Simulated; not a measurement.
Reactions of C2H5NSi (`[SiH3]C1=CN1`).

Program: an electronic-structure code. Geometries: PBE0-D4/def2-TZVP. ΔE: electronic, gas phase. CCSD(T)/CBS is the MP2 limit (def2-TZVPP, def2-QZVPP) plus CCSD(T) − MP2 in def2-TZVPP, frozen cores. This one scheme is used for every species, atoms too. Functionals use def2-TZVPP. B3LYP here is the variant with VWN-RPA as its local correlation; programs differ in this. No spin–orbit coupling; open shells (•) take unrestricted orbitals. Spin–orbit coupling would lower the free atoms: a little for C, Si. For Ga outer-core shells are correlated without core-valence functions, so the limit isn't a true one: a few kJ/mol of doubt a bond, and 10 to 20 or more in all where bonds break to atoms. Scalar relativity is left out up to krypton. Each species was taken in one conformer, which may not be the lowest.

| reaction | CCSD(T)/CBS(def2) (eV) |
| --- | --- |
| `[SiH3]C1=CN1` + `NC(N)=O` → `NC(=O)N[SiH3]` + `C1=CN1` | ? |
| `[SiH3]C1=CN1` → `NC#C[SiH3]` | -1.83 |
| `[SiH3]C1=CN1` + `[SiH3]S` → `[SiH3]SC1=CN1` + SiH₄ | 0.56 |
| `[SiH3]C1=CN1` → `C1=CN1` + `[SiH2]` | 2.77 |
| `[SiH3]C1=CN1` + `COB(F)OC` → `COB(F)O[SiH3]` + `CC1=CN1` | -1.49 |
| `[SiH3]C1=CN1` → `NC1=C[SiH2]1` | -1.71 |
| `[SiH3]C1=CN1` + `CO[SiH](O)F` → `CO[SiH](F)O[SiH3]` + `C1=CN1` | -0.76 |
| `[SiH3]C1=CN1` → `C=C1N[SiH2]1` | ? |
| `[SiH3]C1=CN1` → 2 C• + 5 H• + N• + Si• | 32.60 |
| `[SiH3]C1=CN1` + `[NH2][GaH][OH]` → `[NH2][GaH][SiH3]` + `OC1=CN1` | ? |

Problem. Fill in the missing values. (An estimate is asked.)

Solution. Computed: `[SiH3]C1=CN1` + `NC(N)=O` → `NC(=O)N[SiH3]` + `C1=CN1`: -0.24 eV; `[SiH3]C1=CN1` → `C=C1N[SiH2]1`: -1.79 eV; `[SiH3]C1=CN1` + `[NH2][GaH][OH]` → `[NH2][GaH][SiH3]` + `OC1=CN1`: +1.36 eV.

Largest T1 diagnostic: 0.015, for `[NH2][GaH][SiH3]`.

Wall-clock times of runs on species here (3 to 13 atoms): PBE0-D4/def2-TZVPP single point (19 runs), 0.25 to 11 s each on 2 to 4 threads, plus one NVIDIA H100 GPU for one of the runs; PBE0-D4/def2-TZVP vibrational analysis (16 runs), 0.9 s to 4.6 min each on 2 to 4 threads. They ran on various AMD EPYC, Arm Neoverse and Intel Xeon processors (where recorded). Some hosts and some GPUs were shared with other jobs. The program was a development build.
